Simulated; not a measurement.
Spin states of [Hf(OH)3]+ ([OH][Hf+]([OH])[OH]). Each multiplicity (1, 3) was relaxed separately from this start (or a copy with other small noise):

```xyz
7

Hf     0.0943    -0.0863     0.1222
O      1.5721    -0.1456    -0.9143
H      2.4803    -0.4323    -1.1067
O     -0.4142    -0.9252     1.6641
H     -1.1849    -0.9388     2.2210
O     -1.2882     0.9897    -0.5990
H     -1.2595     1.5383    -1.3872
```

Charge 1. Energies are electronic, without zero-point terms. Only these multiplicities were tried. The multiplicity alone is fixed; the spatial state is the one that the search reached.

**Question.** What spin state does B3LYP (VWN5)/def2-TZVP with def2 ECPs (unrestricted) prefer here?

**Answer.** Singlet < triplet. The singlet lies lowest; the triplet follows 95.6 kcal/mol above it.

| state | ΔE (kcal/mol) | <S²> | point group | bonding | Hessian |
|---|---|---|---|---|---|
| singlet | 0.0 | 0.00 | C3v | same bonds, pyramidal, angles summing to 338° | minimum |
| triplet | 95.6 | 2.01 | C1 | same bonds, T-shaped | minimum |

- singlet: distances Hf1–O2 1.883 Å, Hf1–O4 1.883 Å, Hf1–O6 1.883 Å; angles at Hf1 113, 113, 113°.
- triplet: distances Hf1–O2 1.888 Å, Hf1–O4 2.096 Å, Hf1–O6 1.944 Å; angles at Hf1 77, 122, 160°.

Spin–orbit coupling is left out, which matters for heavy atoms.
